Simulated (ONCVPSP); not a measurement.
## dysprosium (Dy) ONCV: all-electron and pseudo phase curves

```
Element                 : Dy (Z = 66)
Generator               : ONCVPSP 4.0.1
Type                    : optimised norm-conserving Vanderbilt (ONCV)
Functional              : PBE
Relativity              : scalar-relativistic
Frozen core             : [Kr] 4d10 4f9
Valence charge          : 11
Reference configuration : 5s2 5p6 5d1 6s2
Partial waves           : 5s+6s: rc 2.15 bohr, ncon 4, nbas 7, qcut 7 1/bohr, 2 projectors; 5p: rc 1.90 bohr, ncon 3, nbas 7, qcut 7.6 1/bohr, 2 projectors, debl 1.2 Ha; 5d: rc 2.70 bohr, ncon 5, nbas 10, qcut 7 1/bohr, 3 projectors, debl 3.9 Ha
Local potential         : polynomial inside 1.35 bohr (lpopt 5, dvloc0 3 Ha)
Core correction         : none
```

The phase is arctan(r·R′/R) of the radial function R(r), unwrapped; energies in Ha, scanned from -3 to 5 Ha. A pole is an energy at which the radial function vanishes at the test radius. The pseudo phase is shifted by a multiple of π to meet the all-electron one at the reference energy, and phase errors are pseudo minus all-electron; the curves can meet again beyond the range given. Levels narrower than the energy grid can be missing from the lists of poles.

```csv
channel,radius (bohr),reference energy (Ha),"poles, all-electron","poles, pseudo",unbroken range about the reference energy with phases within 0.05 rad,phase error 1 Ha above the reference energy (rad)
s,2.18,-0.16,"-1.73, 3.72","-1.73, 3.62",below 4.7,-0.001
p,1.93,-1.05,-0.22,-0.22,the whole range,+0.000
d,2.75,-0.08,"0.36, 3.49","0.36, 3.49",the whole range,-0.002
```

Phases in the s channel:

```csv
E (Ha),all-electron,pseudo
-2.98,1.211,1.211
-2.76,1.143,1.143
-2.54,1.008,1.008
-2.32,0.586,0.586
-2.10,-0.840,-0.840
-1.88,-1.440,-1.440
-1.66,-1.614,-1.614
-1.44,-1.704,-1.704
-1.22,-1.768,-1.768
-1.00,-1.826,-1.826
-0.78,-1.886,-1.886
-0.56,-1.956,-1.956
-0.34,-2.049,-2.049
-0.12,-2.181,-2.181
0.10,-2.388,-2.388
0.32,-2.728,-2.728
0.54,-3.222,-3.222
0.76,-3.706,-3.707
0.98,-4.031,-4.032
1.20,-4.227,-4.228
1.42,-4.350,-4.351
1.64,-4.434,-4.435
1.86,-4.494,-4.496
2.08,-4.540,-4.542
2.30,-4.576,-4.578
2.52,-4.605,-4.608
2.74,-4.630,-4.633
2.96,-4.652,-4.656
3.18,-4.671,-4.676
3.40,-4.689,-4.695
3.62,-4.705,-4.713
3.84,-4.721,-4.731
4.06,-4.736,-4.750
4.28,-4.751,-4.772
4.50,-4.767,-4.800
4.72,-4.783,-4.842
4.94,-4.801,-4.933
```

Cost: the ONCVPSP run behind this took 4 s (wall time) on one thread (processor not recorded).
